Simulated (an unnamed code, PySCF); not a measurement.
Energy difference R1 → P1, each structure at its B3LYP-D3(BJ)/def2-TZVP stationary point, reached from a drawn start; harmonic modes at that level show minima.
R1, BH7O2Si (SMILES BO[SiH3].O) (charge 0, multiplicity 1):
| atom | x (Å) | y (Å) | z (Å) |
|---|---|---|---|
| Si | -1.6362 | 0.4458 | 0.2766 |
| O | -0.2919 | 0.5204 | -0.6614 |
| B | 1.0472 | 0.6003 | -0.2588 |
| H | -1.5869 | -0.7630 | 1.1467 |
| H | -2.8117 | 0.3386 | -0.6134 |
| H | -1.7690 | 1.6369 | 1.1467 |
| H | 1.8316 | 0.9446 | -1.0937 |
| H | 1.2798 | 0.8256 | 0.9002 |
| O | 1.5792 | -1.2436 | -0.2236 |
| H | 1.2983 | -1.6092 | -1.0734 |
| H | 1.0597 | -1.6966 | 0.4539 |
P1, BH7O2Si (SMILES BO.O[SiH3]) (charge 0, multiplicity 1, Z-matrix in Å and degrees):
```
O
H 1 0.9614
Si 1 1.6658 2 119.04
H 3 1.4737 1 105.06 2 180.00
H 3 1.4807 4 110.77 1 -119.52
H 3 1.4807 4 110.77 5 -120.95
H 1 1.8464 2 108.17 3 179.92
O 7 0.9742 1 168.54 2 0.00
B 8 1.3423 7 113.12 1 0.02
H 9 1.1942 8 118.12 7 -179.99
H 9 1.2034 10 121.41 8 -179.99
```

P less R. No zero-point or thermal terms. One arrangement of each flexible species, with no search for the lowest. No counterpoise correction.

Frozen-core correlation throughout.

Codes used: unnamed code (Gaussian orbitals); PySCF for the D3/D4 terms. Each number belongs to the level named beside it.

```csv
level,reaction energy (kcal/mol)
HF/aug-cc-pV(T+d)Z,-6.15
PBE-D3(BJ)/def2-TZVPPD,-2.35
revPBE-D3(BJ)/def2-TZVPPD,-2.92
r2SCAN-D4/def2-TZVPPD,-1.43
B3LYP/def2-TZVPPD,-5.19
BHLYP-D4/def2-TZVPPD,-3.22
MP2/aug-cc-pV(D+d)Z,-2.41
CCSD/aug-cc-pV(T+d)Z,-2.82
CCSD(T)/aug-cc-pV(D+d)Z,…
```

Q: Fill in the missing entries.

A: 
- CCSD(T)/aug-cc-pV(D+d)Z, reaction energy (kcal/mol): -2.67

The unnamed code is a quantum-chemistry and plane-wave program.
